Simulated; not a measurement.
Coulomb parameter of the 6d shell of the dubnium ion Db3+ in the model configuration [Rn] 5f14 6d0.5 7p1.5, as a second difference U = [E(n + 0.5) + E(n - 0.5) - 2 E(n)] / (0.5)^2 with all orbitals relaxed. "Bare": the charge of the atom changes with n. "Screened": the 7p shell takes up the change at fixed total charge, which measures U(6d,6d) + U(7p,7p) - 2 U(6d,7p). All-electron calculation, Dirac Kohn-Sham, PBEsol, spin-unpolarised, spherical densities, finite nucleus; open shells are shared between the two j in proportion to 2j + 1; Fermi nuclear charge, rms radius 5.96 fm (estimated from 0.836 A^(1/3) + 0.57 fm). Program: a radial shooting solver on a logarithmic mesh with Libxc functionals.

start: configuration [Rn] 5f14 6d0.5 7p1.5; E - E(n) (eV) 0.000
bare +0.5: configuration [Rn] 5f14 6d1 7p1.5; E - E(n) (eV) -14.368
bare -0.5: configuration [Rn] 5f14 7p1.5; E - E(n) (eV) 16.988
screened +0.5: configuration [Rn] 5f14 6d1 7p1; E - E(n) (eV) -4.464
screened -0.5: configuration [Rn] 5f14 7p2; E - E(n) (eV) 4.730

U(bare) = 10.480 eV, U(screened by 7p) = 1.063 eV.

Timing: 5 timed runs behind this needed 0.21 to 0.24 s of wall time each (median 0.23 s), on one thread (processor not recorded).
